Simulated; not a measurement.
Species: Nd33+. Configuration: [Ar] 3d9 (the NIST ground configuration).

Calculated with a radial shooting solver on a logarithmic mesh with Libxc functionals: Dirac Kohn-Sham, PBE, spin-unpolarised, spherical densities, point nucleus; open shells are shared between the two j in proportion to 2j + 1.

Energy parts (eV):
part                      energy
total                 -244602.11
kinetic                264835.46
electron-nucleus      -558758.66
Hartree                 54134.64
exchange-correlation    -4813.55

Orbitals (lengths in bohr, moments of r in powers of bohr; <r^-3> diverges for s and p1/2):
| orbital | occ. | eigenvalue (eV) | <r^-3> | <r^2> | <r^4> |
|---|---|---|---|---|---|
| 1s1/2 | 2 | -44712.63 | - | 0.0007595 | 1.525e-06 |
| 2s1/2 | 2 | -8323.075 | - | 0.01190 | 0.0002443 |
| 2p1/2 | 2 | -7953.027 | - | 0.008688 | 0.0001525 |
| 2p3/2 | 4 | -7429.605 | 8002 | 0.009922 | 0.0001929 |
| 3s1/2 | 2 | -2735.274 | - | 0.07684 | 0.008810 |
| 3p1/2 | 2 | -2580.068 | - | 0.07145 | 0.007957 |
| 3p3/2 | 4 | -2469.034 | 1751 | 0.07787 | 0.009374 |
| 3d3/2 | 3.6 | -2206.369 | 294.0 | 0.06152 | 0.006568 |
| 3d5/2 | 5.4 | -2181.664 | 265.7 | 0.06328 | 0.006906 |

The highest occupied level is 3d5/2 at -2181.7 eV. For comparison, the ionisation energy in NIST's Atomic Spectra Database is 2224 eV (theoretical). In exact Kohn-Sham theory the highest level is minus the ionisation energy, but local and semilocal functionals leave it too shallow, through self-interaction and a potential that decays too fast; potentials with the right tail come closer.

Beside tabulated values, note that spin-unpolarised runs miss the spin-polarisation part of the exchange energy of open shells.

Run time: the calculation behind this needed 0.08 s of wall time on one thread (processor not recorded).
